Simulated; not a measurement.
The numbers below are computed, except where a source is named.
Zn7+, 23 electrons, occupied as [Ne] 3s2 3p(1/2: 1, 3/2: 4) 3d(3/2: 4, 5/2: 2) (not the ground configuration).

Code: a radial shooting solver on a logarithmic mesh with Libxc functionals. Model: Dirac Kohn-Sham, BLYP, spin-unpolarised, spherical densities, finite nucleus; Fermi nuclear charge, rms radius 3.9283 fm.

Energy parts (Ry):
| part | energy |
|---|---|
| total | -3552.75605 |
| kinetic | 3619.81373 |
| electron-nucleus | -8302.86248 |
| Hartree | 1263.73127 |
| exchange-correlation | -133.43857 |

Orbitals (lengths in bohr, moments of r in powers of bohr; r(max) is where P^2 peaks; r(90%) holds 90 % of the orbital's charge):
| orbital | occ. | eigenvalue (Ry) | r(max) | r(90%) | small-component weight |
|---|---|---|---|---|---|
| 1s1/2 | 2 | -712.2856 | 0.03291 | 0.0899 | 1.17e-02 |
| 2s1/2 | 2 | -97.17304 | 0.1893 | 0.350 | 2.24e-03 |
| 2p1/2 | 2 | -87.05580 | 0.1501 | 0.321 | 2.23e-03 |
| 2p3/2 | 4 | -85.29677 | 0.1529 | 0.325 | 2.19e-03 |
| 3s1/2 | 2 | -20.45738 | 0.5767 | 0.963 | 5.51e-04 |
| 3p1/2 | 1 | -17.18017 | 0.5703 | 0.997 | 5.12e-04 |
| 3p3/2 | 4 | -16.92018 | 0.5775 | 1.01 | 5.03e-04 |
| 3d3/2 | 4 | -11.40787 | 0.5175 | 1.09 | 4.15e-04 |
| 3d5/2 | 2 | -11.36805 | 0.5195 | 1.09 | 4.12e-04 |

The highest occupied level is 3d5/2 at -154.67 eV. The density falls to 0.001 e/bohr^3 at r = 2.02 bohr. Summed over all electrons, <r^2> = 7.251 bohr^2, which gives a Langevin (diamagnetic) susceptibility term of -5.74 x 10^-6 cm^3/mol.

Cost: the run behind this needed 0.11 s (wall time) on one thread (processor not recorded).
